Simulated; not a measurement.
Reactions of C₂H₉NOSn, SMILES `C[N](C)[SnH2][OH]`.

Computed with an electronic-structure code on PBE0-D4/def2-TZVP structures; ΔE is electronic, products minus reactants. CBS: MP2 limit from def2 TZ/QZ plus the TZ coupled-cluster correction, frozen cores. This one scheme is used for every species. DFT in def2-TZVPP. No spin–orbit coupling; open shells (•) take unrestricted orbitals. def2 core potentials past Kr. For Br, Se, Sn outer-core shells are correlated without core-valence functions, which leaves a few kJ/mol of doubt a bond. Scalar relativity is left out up to krypton. One conformer a species, not always the lowest.

```csv
reaction,r2SCAN-D4 (kJ/mol),CCSD(T)/CBS(def2) (kJ/mol)
`C[N](C)[SnH2][OH]` → `C[O][SnH]([CH3])[NH2]`,-49,-51
`C[N](C)[SnH2][OH]` + H–F → `[OH][SnH2][F]` + `CNC`,-77,-60
`C[N](C)[SnH2][OH]` + H₂Se → `[OH][SnH2][SeH]` + `CNC`,-92,-85
`C[N](C)[SnH2][OH]` + `BBr` → `[OH][SnH2][Br]` + `BN(C)C`,-195,-185
`C[N](C)[SnH2][OH]` → `C[N]C`• + `[OH][SnH2]`•,240,294
`C[N](C)[SnH2][OH]` → `[CH2]` (triplet) + `C[NH][SnH2][OH]`,384,407
`C[N](C)[SnH2][OH]` → `C[NH][SnH2][O]C`,28,31
`C[N](C)[SnH2][OH]` + `N[SiH3]` → `[OH][SnH2][NH][SiH3]` + `CNC`,-19,-19
`C[N](C)[SnH2][OH]` + HCl → `[OH][SnH2][Cl]` + `CNC`,-107,-96
`C[N](C)[SnH2][OH]` + `CNC` → `C[N](C)[SnH2][N](C)C` + H₂O,36,25
```

Largest T1 diagnostic: 0.017, for `[OH][SnH2]`•.

Wall-clock times of runs on species here (2 to 21 atoms): PBE0-D4/def2-TZVPP single point (21 runs), 0.15 to 6 s each on 2 to 4 threads, plus one NVIDIA H100 GPU for 4 of the runs; PBE0-D4/def2-TZVP vibrational analysis (15 runs), 0.8 s to 5 min each on 2 to 4 threads. They ran on various AMD EPYC and Arm Neoverse processors (where recorded). Some hosts and some GPUs were shared, so the times are rough. The program was a development build.
